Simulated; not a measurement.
Reactions of CH7NSeSi, SMILES `N[SiH2]C[SeH]`.

Calculated with an electronic-structure code (gas phase, PBE0-D4/def2-TZVP geometries, no zero-point term in ΔE). CBS: MP2 limit from def2 TZ/QZ plus the TZ coupled-cluster correction, frozen cores. This one scheme is used for every species, atoms too. DFT in def2-TZVPP. No spin–orbit coupling; open shells (•) take unrestricted orbitals. Spin–orbit coupling would lower the free atoms: a little for C, Si; clearly for Se. Bonds to Ge, Se are less sure, by a few kJ/mol each and by 10 to 20 or more in all where they break to atoms, as the def2 sets lack core-valence functions. Scalar relativity is left out up to krypton. Each species was taken in one conformer, which may not be the lowest.

```tsv
reaction	CCSD(T)/CBS(def2) (kcal/mol)
`N[SiH2]C[SeH]` + H₂ → `[SiH3]C[SeH]` + NH₃	8.0
`N[SiH2]C[SeH]` + `OBF` → `N[SiH2]OBF` + `C[SeH]`	?
`N[SiH2]C[SeH]` → C• + 7 H• + N• + Se• + Si•	?
`N[SiH2]C[SeH]` + `N[SiH](O)Cl` → `N[SiH2]O[SiH](N)Cl` + `C[SeH]`	-28.4
`N[SiH2]C[SeH]` + CH₃OH → `COC[SeH]` + `N[SiH3]`	?
`N[SiH2]C[SeH]` + `[SiH3]CS` → `SC[SiH2][SeH]` + `C[SiH2]N`	-24.8
`N[SiH2]C[SeH]` + `OPO` → `OP(O)[SeH]` + `C[SiH2]N`	-16.5
`N[SiH2]C[SeH]` + H₂S → `N[SiH2]S` + `C[SeH]`	-13.3
`N[SiH2]C[SeH]` + GeH₄ → `N[SiH2][GeH3]` + `C[SeH]`	-0.6
`N[SiH2]C[SeH]` + H–F → `N[SiH2]CF` + H₂Se	18.7
```

Fill in the missing values. (Estimate.)

Computed: `N[SiH2]C[SeH]` + `OBF` → `N[SiH2]OBF` + `C[SeH]`: -23.7 kcal/mol; `N[SiH2]C[SeH]` → C• + 7 H• + N• + Se• + Si•: +866.2 kcal/mol; `N[SiH2]C[SeH]` + CH₃OH → `COC[SeH]` + `N[SiH3]`: +18.8 kcal/mol.

Largest T1 diagnostic: 0.013, for `OPO`.

Wall-clock times of runs on species here (2 to 13 atoms): PBE0-D4/def2-TZVPP single point (24 runs), 0.05 to 4.3 s each on 2 to 4 threads, plus one NVIDIA H100 GPU for one of the runs; PBE0-D4/def2-TZVP vibrational analysis (20 runs), 0.15 s to 3.1 min each on 2 to 4 threads. They ran on various AMD EPYC, Arm Neoverse and Intel Xeon processors (where recorded). Some hosts and some GPUs were shared, so the times are rough. The program was a development build.
